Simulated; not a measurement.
All-electron atom: Fr66+ in [Ar] 3d3. Calculated with a radial shooting solver on a logarithmic mesh with Libxc functionals: scalar-relativistic Kohn-Sham, BP86, spin-polarised, spherical densities, point nucleus; open shells are filled with parallel spins first (spin-orbit coupling, left out, can overturn this in heavy ions).

Local quantities along the radius. ELF = 1/(1 + alpha^2) is the electron localisation function; alpha = (tau - tau_W)/tau_unif compares the Pauli kinetic energy density with that of the uniform gas (summed over spins); r v_xc is r times the local exchange-correlation potential of spin up (hartree bohr); s = |grad rho|/(2 (3 pi^2)^(1/3) rho^(4/3)) is the reduced gradient; 4 pi r^2 rho is in e/bohr. tau is taken from the large components.

r (bohr),ELF,alpha,r v_xc,s,4 pi r^2 rho
0.0006522,1.000,0.01868,-0.1323,1.185,9.145
0.0008225,1.000,0.01988,-0.1446,1.035,12.69
0.001037,1.000,0.02149,-0.1600,0.9159,17.48
0.001308,0.999,0.02369,-0.1791,0.8220,23.84
0.00165,0.999,0.02673,-0.2024,0.7497,32.10
0.002097,0.999,0.03120,-0.2312,0.6946,42.94
0.002645,0.999,0.03755,-0.2636,0.6582,55.74
0.003336,0.998,0.04714,-0.3002,0.6370,70.56
0.004207,0.996,0.06227,-0.3401,0.6302,86.56
0.005305,0.992,0.08746,-0.3819,0.6378,102.1
0.006744,0.982,0.1340,-0.4247,0.6604,115.2
0.008505,0.954,0.2192,-0.4626,0.6944,122.3
0.01073,0.871,0.3857,-0.4938,0.7306,122.2
0.01353,0.672,0.6987,-0.5173,0.7406,116.1
0.01706,0.430,1.152,-0.5366,0.6689,109.0
0.02169,0.338,1.401,-0.5648,0.4852,109.6
0.02735,0.448,1.109,-0.6394,0.3264,123.5
0.03449,0.664,0.7111,-0.7586,0.3056,145.3
0.04349,0.788,0.5188,-0.8516,0.3969,157.2
0.05529,0.752,0.5748,-0.8852,0.5539,140.9
0.06973,0.463,1.077,-0.8618,0.6715,104.9
0.08794,0.237,1.795,-0.8408,0.4831,80.87
0.1109,0.452,1.102,-0.9962,0.2480,85.13
0.1399,0.771,0.5447,-1.125,0.3825,90.30
0.1778,0.828,0.4563,-1.060,0.7416,65.09
0.2242,0.698,0.6577,-0.8186,1.430,27.65
0.2828,0.291,1.560,-0.5361,3.128,6.177
0.3566,0.024,6.417,-0.3563,8.460,0.6345
0.4497,0.000,50.89,-0.2285,30.62,0.02512
0.5717,0.000,1010,-0.1369,172.3,0.0002558

On this mesh the ELF has minima near r = 0.022, 0.088 bohr, which separate the shells, and maxima near 0.049 (0.79), 0.18 (0.83).

Self-consistent cycle (total energy in hartree, residual of the potential): 1: -19512.54408, 1e+02; 2: -19538.18881, 1e+02; 3: -19555.72797, 7e-01; 4: -19555.86872, 4e-01; 5: -19555.84243, 2e-03; 6: -19555.84254, 7e-05; 7: -19555.84254, 4e-05; 8: -19555.84254, 2e-05; 9: -19555.84254, 9e-06; 10: -19555.84254, 4e-06; 11: -19555.84254, 2e-06; 12: -19555.84254, 4e-09.

Time and hardware: the run behind this took 0.15 s of wall time on one thread (processor not recorded).
